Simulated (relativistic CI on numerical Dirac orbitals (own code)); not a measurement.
**Radial parameters of Np⁶⁸⁺**

These numbers are calculated, not measured: Dirac-Coulomb-Breit CI, orbitals from a KLI potential per configuration, a model potential for QED, unscaled Slater integrals (own radial code, finite nucleus).

Slater integrals F^k, G^k are unscaled and averaged over j, outside the closed core [Ne]; ζ comes from projecting the Hamiltonian with its Breit term on Σ l·s of the shell.

- 3s²3p⁶3d⁷: F^2(3d,3d) = 788350, F^4(3d,3d) = 509080, ζ(3d) = 661200 cm⁻¹; <r>(3d) = 0.1294, <r^2>(3d) = 0.01941 (bohr units).
- 3s²3p⁵3d⁸: ζ(3p) = 5.3972e+06, F^2(3d,3d) = 787580, F^4(3d,3d) = 508550, F^2(3p,3d) = 686450, G^1(3p,3d) = 732180, G^3(3p,3d) = 487070, ζ(3d) = 657480 cm⁻¹; <r>(3p) = 0.1423, <r^2>(3p) = 0.02362, <r>(3d) = 0.1295, <r^2>(3d) = 0.01945 (bohr units).
- 3s²3p⁴3d⁹: F^2(3p,3p) = 676040, ζ(3p) = 5.3961e+06, F^2(3p,3d) = 686090, G^1(3p,3d) = 732220, G^3(3p,3d) = 486970, ζ(3d) = 653780 cm⁻¹; <r>(3p) = 0.1424, <r^2>(3p) = 0.02364, <r>(3d) = 0.1296, <r^2>(3d) = 0.01948 (bohr units).

Task: Give the Racah parameters of the d shell in 3s²3p⁶3d⁷.

Result: B = F²/49 − 5F⁴/441 = 10317 cm⁻¹ and C = 35F⁴/441 = 40403 cm⁻¹.

Averages of the first 10 configurations, taken without configuration mixing, which lowers the lowest level and can move excited configurations by several eV; other configurations of the list can lie among them:

```csv
Configuration,Parity,States,Average energy above the lowest level (eV)
3s²3p⁶3d⁷,even,120,262.5
3s²3p⁵3d⁸,odd,270,1207.6
3s²3p⁴3d⁹,even,150,2163.9
3s3p⁶3d⁸,even,90,2221.5
3p⁶3d⁹,even,10,4195.4
3s3p⁵3d⁹,odd,120,3164.3
3s²3p⁶3d⁶4s,even,420,3306.7
3s²3p⁶3d⁶4p,odd,1260,3693.7
3s²3p⁴3d⁸4s,even,1350,5183.5
3s²3p⁶3d⁶4d,even,2100,4058.3
```

Cost: the calculation behind this took 1.5 s of wall time on one thread (processor not recorded).
